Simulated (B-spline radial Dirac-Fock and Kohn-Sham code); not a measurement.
**Levels of muonic ²¹³Ra**

Nucleus: ²¹³Ra, Fermi distribution (skin thickness 2.3 fm), rms radius 5.602 fm (measured, Angeli and Marinova 2013).

Input file task.json (cfg lists n, l and occupation; rrms is the nuclear radius in fm):

```json
{"items": [{
  "Z": 88,
  "q": 0,
  "cfg": [[1, 0, 2], [2, 0, 2], [2, 1, 6], [3, 0, 2], [3, 1, 6], [3, 2, 10], [4, 0, 2], [4, 1, 6], [4, 2, 10], [4, 3, 14], [5, 0, 2], [5, 1, 6], [5, 2, 10], [6, 0, 2], [6, 1, 6], [7, 0, 2]],
  "A": 213,
  "rrms": 5.602,
  "do": "muonic",
  "nuclei": [[213, 213.000371, 5.602, "measured", "fermi"]]
}]}
```

Command: `python xray2_run.py task.json out`

These are calculated numbers from a radial finite-basis atomic code; the model is the Dirac equation of a negative muon with reduced mass in the field of a spherical finite nucleus, with the Uehling potential to all orders; nuclear polarisation, deformation, hyperfine structure, self-energy, higher-order vacuum polarisation, relativistic recoil and electron screening are left out. For strongly deformed nuclei the low levels mix with nuclear rotations, which this model lacks.

```csv
level,binding (keV),"point nucleus, no QED (keV)",vacuum polarisation (keV),⟨r⟩ (fm)
1s1/2,11650,24650,73.038,8.0
2s1/2,4054,6354,22.004,23.1
2p1/2,5502,6354,37.321,14.5
2p3/2,5284,5592,34.435,15.2
3s1/2,2004,2735,8.722,47.1
3p1/2,2452,2735,12.593,35.8
3p3/2,2397,2507,11.999,36.7
3d3/2,2513,2507,12.757,28.9
3d5/2,2457,2448,11.876,29.9
4d3/2,1408,1407,5.555,58.5
4d5/2,1385,1382,5.227,59.7
4f5/2,1386,1382,4.623,50.9
4f7/2,1374,1370,4.474,51.6
```

Problem. By how much does the finite nuclear size lower the 1s binding energy?

Solution. By 13070 keV, 53.03 % of the point-nucleus value (point value plus vacuum polarisation less the binding energy). The 1s orbit has ⟨r⟩ = 8.0 fm.
